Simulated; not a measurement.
Species: U XXX. Configuration: [Kr] 4d10 4f14 5s2 5p1 (the NIST ground configuration). Method: non-relativistic Kohn-Sham, TPSS, spin-polarised, spherical densities, point nucleus; open shells are filled with parallel spins first (spin-orbit coupling, left out, can overturn this in heavy ions); meta-GGA in the generalised Kohn-Sham scheme; relativity is left out, which matters for an element this heavy; computed with a radial shooting solver on a logarithmic mesh with Libxc functionals.

Normalised radial functions P(r) = r R(r), r in bohr:

r,5s up
0.002346,0.1585
0.003055,0.1924
0.003977,0.2279
0.005179,0.2612
0.006744,0.2854
0.008781,0.2900
0.01143,0.2610
0.01489,0.1833
0.01939,0.0470
0.02525,-0.1406
0.03287,-0.3388
0.0428,-0.4637
0.05574,-0.4056
0.07258,-0.1003
0.0945,0.3578
0.1231,0.6577
0.1602,0.4403
0.2086,-0.2871
0.2717,-0.9034
0.3538,-0.6454
0.4606,0.4528
0.5998,1.4050
0.781,1.3758
1.017,0.6879
1.324,0.1731
1.724,0.0191
2.245,0.0007

5s up: eigenvalue -910.98 eV, 4 radial nodes at r = 0.0208, 0.0771, 0.190, 0.418 bohr, <r> = 0.681 bohr, 90 % of the charge inside 0.945 bohr.

Timing: the calculation behind this took 0.23 s of wall time on one thread (processor not recorded).
